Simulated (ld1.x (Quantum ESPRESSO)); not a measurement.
# protactinium PAW: all-electron and pseudo phase curves

| Quantity | Value |
| --- | --- |
| Element | protactinium |
| Generator | ld1.x (Quantum ESPRESSO) 7.5 |
| Type | PAW |
| Functional | PBE |
| Relativity | scalar-relativistic |
| Frozen core | [Xe] 4f14 5d10 |
| Valence charge | 13 |
| Reference configuration | 5f2 6s2 6p6 6d1 7s2 7p0 |
| Partial waves | 6s (bound): rcut 1.90, rcutus 2.45 bohr; 7s (bound): rcut 1.90, rcutus 2.45 bohr; 6p (bound): rcut 3.00, rcutus 3.65 bohr; 7p (bound, empty): rcut 3.00, rcutus 3.65 bohr; 6d (bound): rcut 3.00, rcutus 3.85 bohr; 6d channel at 0.3 Ry: rcut 3.00, rcutus 3.85 bohr; 5f (bound): rcut 1.80, rcutus 2.15 bohr; 5f channel at 4.5 Ry: rcut 1.80, rcutus 2.15 bohr |
| Local potential | all-electron potential smoothed inside 1.80 bohr (lloc = -2) |
| Core correction | Bessel-smoothed model core inside 1.70 bohr |
| Augmentation charge | BESSEL, radius 1.70 bohr |

The phase is arctan(r·u′/u) with u = r·R(r), unwrapped; energies in Ry, scanned from -5 to 5 Ry. A pole is an energy at which the radial function vanishes at the test radius. The pseudo phase is shifted by a multiple of π to meet the all-electron one at the reference energy, and phase errors are pseudo minus all-electron; the curves can meet again beyond the range given. Levels narrower than the energy grid can be missing from the lists of poles.

Question: For each channel, where are the poles, and over which energies does the pseudopotential scatter like the atom?

Answer:

| channel | radius (bohr) | reference energy (Ry) | poles, all-electron | poles, pseudo | unbroken range about the reference energy with phases within 0.05 rad | phase error 1 Ry above the reference energy (rad) |
| --- | --- | --- | --- | --- | --- | --- |
| s | 4.19 | -0.31 | 0.42, 4.06 | 0.42 | below 1.5 | +0.002 |
| p | 4.19 | -0.09 | -1.62, 1.31 | -1.83, -1.62, 1.09 | -1.6 to 1.2 | -0.041 |
| d | 4.19 | -0.17 | 0.10, 2.80 | 0.10, 2.17, 3.77 | below 1.1 | -0.002 |
| f | 4.19 | -0.17 | -0.14, 1.89 | -0.14, 1.93 | below 0.7 | +0.073 |

The ghost test of this file was not conclusive. Its overlap operator is not positive definite in a basis up to 400 Ry (lowest eigenvalue s -3.25, p -0.26), so the file is unfit for use: the generalised eigenproblem breaks down once the basis is large enough, and its test numbers describe a broken file.

Phases in the p channel:

| E (Ry) | all-electron | pseudo |
| --- | --- | --- |
| -5.00 | 1.460 | 4.602 |
| -4.74 | 1.456 | 4.598 |
| -4.48 | 1.453 | 4.595 |
| -4.22 | 1.449 | 4.591 |
| -3.96 | 1.444 | 4.587 |
| -3.70 | 1.439 | 4.582 |
| -3.44 | 1.433 | 4.577 |
| -3.18 | 1.427 | 4.571 |
| -2.92 | 1.419 | 4.565 |
| -2.66 | 1.410 | 4.557 |
| -2.40 | 1.398 | 4.550 |
| -2.14 | 1.381 | 4.544 |
| -1.88 | 1.348 | 4.675 |
| -1.62 | -1.599 | -1.610 |
| -1.36 | -1.770 | -1.785 |
| -1.10 | -1.811 | -1.823 |
| -0.84 | -1.861 | -1.870 |
| -0.58 | -1.937 | -1.944 |
| -0.32 | -2.087 | -2.091 |
| -0.06 | -2.507 | -2.508 |
| 0.20 | -3.678 | -3.713 |
| 0.46 | -4.332 | -4.372 |
| 0.72 | -4.540 | -4.578 |
| 0.98 | -4.638 | -4.680 |
| 1.24 | -4.699 | -4.749 |
| 1.50 | -4.746 | -4.810 |
| 1.76 | -4.789 | -4.878 |
| 2.02 | -4.835 | -4.978 |
| 2.28 | -4.895 | -5.176 |
| 2.54 | -4.994 | -5.780 |
| 2.80 | -5.218 | -6.985 |
| 3.06 | -6.062 | -7.442 |
| 3.32 | -7.239 | -7.601 |
| 3.58 | -7.556 | -7.680 |
| 3.84 | -7.673 | -7.728 |
| 4.10 | -7.734 | -7.761 |
| 4.36 | -7.774 | -7.785 |
| 4.62 | -7.802 | -7.804 |
| 4.88 | -7.825 | -7.820 |

The run behind this needed 1.6 s (wall time) on one thread (processor not recorded).
